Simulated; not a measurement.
The same ligand exchange along the group B, Al, Ga, In.

Program: an electronic-structure code. Geometries: PBE0-D4/def2-TZVP. ΔE: electronic, gas phase. CCSD(T)/CBS adds triple-zeta CCSD(T) − MP2 to the extrapolated MP2 energy (def2 sets, frozen cores). This one scheme is used for every species. Functionals use def2-TZVPP. Elements past krypton have def2 core potentials. For Ga, In outer-core shells are correlated without core-valence functions, which leaves a few kJ/mol of doubt a bond. Scalar relativity is left out up to krypton. One conformer a species, not always the lowest.

```tsv
reaction	CCSD(T)/CBS(def2) (eV)
`CB(C)N` + NH₃ → `CB(N)N` + CH₄	-0.92
`[CH3][Al]([CH3])[NH2]` + NH₃ → `[CH3][Al]([NH2])[NH2]` + CH₄	-0.96
`[CH3][Ga]([CH3])[NH2]` + NH₃ → `[CH3][Ga]([NH2])[NH2]` + CH₄	-0.53
`[CH3][In]([CH3])[NH2]` + NH₃ → `[CH3][In]([NH2])[NH2]` + CH₄	?
```

(1) Fill in the missing values. (Best estimate.)

Largest T1 diagnostic: 0.013, for `[CH3][In]([NH2])[NH2]`.

Answers

(1) The calculation gave: `[CH3][In]([CH3])[NH2]` + NH₃ → `[CH3][In]([NH2])[NH2]` + CH₄: -0.35 eV.

Wall times of runs on species here: PBE0-D4/def2-TZVP vibrational analysis (10 runs), 1.7 s to 3.9 min each. They ran on 2 to 4 threads of various AMD EPYC and Arm Neoverse processors (where recorded). Some shared hosts; development build.
